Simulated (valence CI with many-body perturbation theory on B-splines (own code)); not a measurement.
## Bk XCIII: E2, E3, M1, M2 decay

Level of theory: configuration interaction combined with many-body perturbation theory (CI+MBPT): three valence electrons over a frozen Dirac-Fock core [He], a basis of 11 s, 11 p, 9 d, 7 f, 5 g, 2 h, 1 i functions for each j, with the one-electron correlation potential Σ1 (screened to all orders), the two-electron term Σ2, the three-electron term Σ3, Breit, model QED; selected single and double excitations, second order for the rest (own B-spline code, finite nucleus).

No measured spectrum was set against this ion. As an estimate, large intervals hold to a few tenths of a per cent, small ones and those within an open d or f shell to about a per cent.

Lines 1 to 50 of 59 in falling wavelength, among levels below 28916 eV, chosen from the decays that carry over 1 % of a level's rate. Wavelengths and rates use the calculated energies. Electric multipoles are in the length gauge, E1 and E2 with the static RPA response of the core. S is in atomic units (e²a₀⁴ for E2 and M2, e²a₀⁶ for E3), for M1 in squared Bohr magnetons. Weak lines are less certain than strong ones. Lines between different terms over intervals too small for the method are left out, as are lines whose strength nearly cancels. The highest levels of a list are the least certain.

Levels are named by their leading jj configuration (3d3/2^4 stands for four electrons in 3d with j = 3/2), which in mixed levels can hold well under half, so a name can repeat and another be missing. Letters in brackets count levels of one name in rising energy.

```tsv
λ vac (nm)	Upper	Lower	Type	A (s⁻¹)	S (a.u.)
0.2390	(2s 2p1/2 2p3/2) J=3/2 [a]	(2s 2p1/2^2) J=1/2	M1	7.05e+11	1.43e+00
0.2371	(2s 2p1/2 2p3/2) J=5/2	(2s 2p1/2^2) J=1/2	E2	1.44e+10	5.77e-06
0.2345	(2s 2p3/2 3p3/2) J=7/2	(2s 2p1/2 3p3/2) J=5/2	M1	6.29e+11	2.41e+00
0.2345	(2s 2p3/2 3d5/2) J=9/2	(2s 2p1/2 3d5/2) J=7/2	M1	6.34e+11	3.03e+00
0.2341	(2s 2p3/2^2) J=5/2	(2s 2p1/2 2p3/2) J=5/2	M1	5.89e+11	1.68e+00
0.2331	(2s^2 2p3/2) J=3/2	(2s^2 2p1/2) J=1/2	M1	6.21e+11	1.17e+00
0.2331	(2s^2 2p3/2) J=3/2	(2s^2 2p1/2) J=1/2	E2	1.89e+10	4.66e-06
0.2184	(2s 2p1/2 2p3/2) J=5/2	(2s^2 2p1/2) J=1/2	M2	2.85e+09	7.60e-07
0.08010	(2s 2p1/2 3p1/2) J=1/2 [a]	(2s 2p1/2 2p3/2) J=3/2 [a]	E2	1.16e+13	6.80e-06
0.07991	(2s 2p3/2 3p1/2) J=3/2 [a]	(2s 2p3/2^2) J=5/2	E2	7.05e+12	8.20e-06
0.07989	(2s^2 3p1/2) J=1/2	(2s^2 2p3/2) J=3/2	E2	1.48e+13	8.59e-06
0.07989	(2s^2 3p1/2) J=1/2	(2s^2 2p3/2) J=3/2	M1	1.12e+12	4.23e-02
0.07340	(2s 2p3/2 3p3/2) J=7/2	(2s 2p3/2^2) J=3/2	E2	5.94e+11	9.03e-07
0.07315	(2s 2p1/2 3p3/2) J=5/2	(2s 2p1/2 2p3/2) J=3/2 [b]	E2	2.04e+12	2.29e-06
0.07270	(2s 2p3/2 3p3/2) J=7/2	(2s 2p3/2^2) J=5/2	E2	5.73e+12	8.30e-06
0.07265	(2s 2p1/2 3p3/2) J=5/2	(2s 2p1/2 2p3/2) J=5/2	E2	4.45e+12	4.82e-06
0.07263	(2s 2p1/2 3p3/2) J=3/2 [a]	(2s 2p1/2 2p3/2) J=3/2 [a]	E2	5.90e+12	4.25e-06
0.07262	(2s 2p3/2 3p3/2) J=1/2 [b]	(2s 2p3/2^2) J=3/2	E2	9.83e+12	3.54e-06
0.07254	(2s^2 3p3/2) J=3/2	(2s^2 2p3/2) J=3/2	E2	8.06e+12	5.79e-06
0.07193	(2s 2p3/2 3p3/2) J=1/2 [b]	(2s 2p3/2^2) J=5/2	E2	3.01e+12	1.04e-06
0.07085	(2s 2p3/2 3d5/2) J=9/2	(2s 2p3/2^2) J=5/2	M2	7.88e+11	1.26e-06
0.07085	(2s 2p3/2 3d5/2) J=9/2	(2s 2p3/2^2) J=5/2	E3	5.13e+10	1.46e-07
0.05561	(2s 2p1/2 3p3/2) J=5/2	(2s 2p1/2^2) J=1/2	E2	7.72e+12	2.20e-06
0.05547	(2s 2p3/2 3p3/2) J=7/2	(2s 2p1/2 2p3/2) J=5/2	E2	3.96e+12	1.49e-06
0.05547	(2s 2p3/2 3p3/2) J=7/2	(2s 2p1/2 2p3/2) J=5/2	M1	5.86e+11	2.97e-02
0.05536	(2s 2p3/2 3p3/2) J=7/2	(2s 2p1/2 2p3/2) J=3/2 [a]	E2	6.69e+12	2.49e-06
0.05533	(2s^2 3p3/2) J=3/2	(2s^2 2p1/2) J=1/2	E2	1.04e+13	1.93e-06
0.05530	(2s 2p3/2 3p3/2) J=1/2 [b]	(2s 2p1/2 2p3/2) J=3/2 [b]	E2	9.82e+12	9.07e-07
0.05514	(2s^2 4p1/2) J=1/2	(2s^2 2p3/2) J=3/2	E2	4.44e+12	4.04e-07
0.05448	(2p1/2 2p3/2 3d3/2) J=5/2 [a]	(2s 2p1/2 2p3/2) J=1/2	E2	2.04e+13	5.24e-06
0.05444	(2p1/2 2p3/2 3d3/2) J=7/2	(2s 2p1/2 2p3/2) J=3/2 [b]	E2	3.45e+13	1.18e-05
0.05439	(2s 2p3/2 3d5/2) J=9/2	(2s 2p1/2 2p3/2) J=5/2	M2	4.75e+11	2.02e-07
0.05439	(2s 2p3/2 3d5/2) J=9/2	(2s 2p1/2 2p3/2) J=5/2	E3	6.59e+10	2.95e-08
0.05436	(2s 2p1/2 3d3/2) J=5/2	(2s^2 2p1/2) J=1/2	E2	5.09e+13	1.29e-05
0.05432	(2p1/2^2 3d3/2) J=3/2	(2s 2p1/2^2) J=1/2	E2	6.93e+13	1.17e-05
0.05429	(2s 2p3/2 3d5/2) J=9/2	(2s 2p1/2 2p3/2) J=3/2 [a]	E3	1.39e+11	6.15e-08
0.05420	(2p1/2 2p3/2 3d3/2) J=5/2 [a]	(2s 2p1/2 2p3/2) J=5/2	E2	1.82e+13	4.55e-06
0.05416	(2p1/2 2p3/2 3d3/2) J=7/2	(2s 2p1/2 2p3/2) J=5/2	E2	2.91e+13	9.69e-06
0.05410	(2p1/2 2p3/2 3d3/2) J=5/2 [a]	(2s 2p1/2 2p3/2) J=3/2 [a]	E2	2.93e+13	7.26e-06
0.05409	(2p1/2 2p3/2 3d3/2) J=3/2 [a]	(2s 2p1/2 2p3/2) J=3/2 [a]	E2	5.04e+13	8.33e-06
0.05406	(2p1/2 2p3/2 3d3/2) J=7/2	(2s 2p1/2 2p3/2) J=3/2 [a]	E2	6.11e+12	2.01e-06
0.05406	(2p1/2 2p3/2 3d3/2) J=1/2 [a]	(2s 2p1/2 2p3/2) J=3/2 [a]	E2	6.23e+13	5.13e-06
0.05365	(2s 2p1/2 4p3/2) J=5/2	(2s 2p1/2 2p3/2) J=5/2	E2	2.06e+12	4.91e-07
0.05359	(2s^2 4p3/2) J=3/2	(2s^2 2p3/2) J=3/2	E2	4.01e+12	6.34e-07
0.05347	(2s 2p3/2 3d5/2) J=5/2 [a]	(2s^2 2p3/2) J=3/2	E2	3.98e+13	9.32e-06
0.05346	(2s 2p1/2 3d5/2) J=3/2	(2s^2 2p1/2) J=1/2	E2	5.81e+13	9.07e-06
0.05344	(2s 2p1/2 3d5/2) J=5/2 [b]	(2s^2 2p1/2) J=1/2	E2	7.27e+13	1.70e-05
0.05342	(2p1/2^2 3d5/2) J=5/2	(2s 2p1/2^2) J=1/2	E2	6.96e+13	1.62e-05
0.05340	(2s 2p3/2 3d5/2) J=3/2 [a]	(2s^2 2p3/2) J=3/2	E2	6.99e+13	1.09e-05
0.05337	(2p1/2^2 3p3/2) J=3/2	(2s^2 2p1/2) J=1/2	E2	3.19e+13	4.93e-06
```

Timing: the calculation behind this took 1.9 min of wall time on one thread of Arm Neoverse V2. The host was shared with other jobs, which can slow a run.
